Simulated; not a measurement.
A set of 12 reactions (redistribution), with CCSD(T)/CBS values in kJ/mol:

```json
{"reaction": "`C[N](C)[AlH][Cl]` + `B[SiH]1CO1` → `[Cl][AlH][SiH]1CO1` + `BN(C)C`", "ΔE": "-86.7"}
{"reaction": "`[OH][Mg][Cl]` + `C[S][AlH][Cl]` → `C[S][Mg][Cl]` + `[OH][AlH][Cl]`", "ΔE": "-24.6"}
{"reaction": "`CN([SiH3])[SiH2]O` + `C#C[SiH3]` → `C#C[SiH2]O` + `CN([SiH3])[SiH3]`", "ΔE": "15.3"}
{"reaction": "`N[SiH2]N[SiH](N)F` + `[O]=[W](=[O])([Cl])[Cl]` → `N[SiH2]N[SiH](N)Cl` + `[O]=[W](=[O])([F])[Cl]`", "ΔE": "53.5"}
{"reaction": "`C[O][Al]([NH2])[Cl]` + `C#[C][Ge]([F])([F])[Cl]` → `[NH2][Al]([Cl])[Cl]` + `C#[C][Ge]([F])([F])[O]C`", "ΔE": "-10.1"}
{"reaction": "`B[SiH2][SiH2]O` + `FC1[SiH2]S1` → `B[SiH2][SiH3]` + `O[Si@H]1S[C@H]1F`", "ΔE": "-29.2"}
{"reaction": "`N=C([SiH3])BO` + `N[SiH3]` → `[SiH3][SiH3]` + `N=C(N)BO`", "ΔE": "32.1"}
{"reaction": "`O/C([SiH3])=C\\Cl` + `OB(F)[SiH2][SiH3]` → `O[SiH2]/C(O)=C\\Cl` + `FB[SiH2][SiH3]`", "ΔE": "76.3"}
{"reaction": "`[NH2][Ta]([OH])([OH])=[S]` + `[OH][SnH2][Cl]` → `[NH2][Ta]([OH])(=[S])[Cl]` + `[OH][SnH2][OH]`", "ΔE": "38.1"}
{"reaction": "`BC1=CC1` + `[SiH3]O[SiH](Cl)O[SiH3]` → `B[SiH](Cl)O[SiH3]` + `[SiH3]OC1=CC1`", "ΔE": "293.3"}
{"reaction": "`[SiH3][SiH2][GaH2]` + `FC([SiH3])B[SiH3]` → `F[CH]([GaH2])B[SiH3]` + `[SiH3][SiH2][SiH3]`", "ΔE": "-25.3"}
{"reaction": "`[OH][GeH2][NH]CF` + `CS[SiH2][SiH3]` → `C[S][GeH2][OH]` + `FCN[SiH2][SiH3]`", "ΔE": "-8.2"}
```

Program: an electronic-structure code. Geometries: PBE0-D4/def2-TZVP. ΔE: electronic, gas phase. CCSD(T)/CBS is the MP2 limit (def2-TZVPP, def2-QZVPP) plus CCSD(T) − MP2 in def2-TZVPP, frozen cores. This one scheme is used for every species. Double bonds are as drawn, so ΔE can hold a change between cis and trans. Functionals use def2-TZVPP. B3LYP here is the variant with VWN-RPA as its local correlation; programs differ in this. def2 core potentials past Kr. For Ga, Ge, Mg, Sn, Ta, W outer-core shells are correlated without core-valence functions, which leaves a few kJ/mol of doubt a bond. Scalar relativity is left out up to krypton. One conformer a species, not always the lowest.

Q: Give the mean, mean absolute and largest difference (level minus CCSD(T)/CBS, kJ/mol) for: PBE-D4, PBE0-D4, ωB97X-V, B2PLYP, r2SCAN, PBE0, B3LYP, MP2/def2-TZVPP, CCSD/def2-TZVPP, HF/def2-QZVPP, MP2/def2-QZVPP, SCS-MP2/def2-QZVPP, MP2/CBS(def2), CCSD/CBS(def2). (Best estimate.)

A: The calculation gave: 
| level | mean | mean absolute | largest |
| --- | --- | --- | --- |
| PBE-D4 | -6.1 | 9.4 | -32.5 |
| PBE0-D4 | -4.2 | 7.4 | -26.6 |
| ωB97X-V | -2.2 | 6.3 | -19.3 |
| B2PLYP | -0.6 | 3.8 | -9.8 |
| r2SCAN | -2.5 | 5.4 | -22.4 |
| PBE0 | -4.3 | 7.9 | -27.5 |
| B3LYP | -1.8 | 8.0 | -23.1 |
| MP2/def2-TZVPP | 1.2 | 4.3 | 11.4 |
| CCSD/def2-TZVPP | -0.1 | 3.0 | -9.6 |
| HF/def2-QZVPP | 3.1 | 11.4 | 50.9 |
| MP2/def2-QZVPP | 1.9 | 4.3 | 15.6 |
| SCS-MP2/def2-QZVPP | 1.7 | 3.2 | 8.3 |
| MP2/CBS(def2) | 2.0 | 4.4 | 16.7 |
| CCSD/CBS(def2) | 0.8 | 2.3 | 9.2 |

The largest T1 diagnostic in the set is 0.022, for `[O]=[W](=[O])([F])[Cl]` (customary mark 0.02).

CCSD(T)/CBS is a level of theory with its own doubt, and the functionals carry their triple-zeta basis error, so these figures describe this set and don't rank the functionals.

Wall-clock times of runs on species here (4 to 14 atoms): PBE-D4/def2-TZVPP single point (48 runs), 0.6 to 10 s each on 2 to 4 threads, plus one NVIDIA H100 GPU for 5 of the runs; PBE0-D4/def2-TZVPP single point (48 runs), 0.6 to 20 s each on 2 to 4 threads, plus one NVIDIA H100 GPU for 5 of the runs; MP2/def2-QZVPP single point (44 runs), 3.5 to 55 s each on 2 to 4 threads, plus one NVIDIA H100 GPU for 6 of the runs; PBE0-D4/def2-TZVP relaxation (48 runs), 4 s to 5.6 min each on 2 to 4 threads, plus one NVIDIA H100 GPU for 7 of the runs; CCSD(T)/def2-TZVPP single point (48 runs), 2.3 s to 10 min each on 2 to 4 threads, plus one NVIDIA H100 GPU for 7 of the runs; PBE0-D4/def2-TZVP vibrational analysis (35 runs), 8.5 s to 5 min each on 2 to 4 threads, plus one NVIDIA H100 GPU for 2 of the runs. They ran on various AMD EPYC, Arm Neoverse and Intel Xeon processors (where recorded). Some hosts and some GPUs were shared, so the times are rough. The program was a development build.
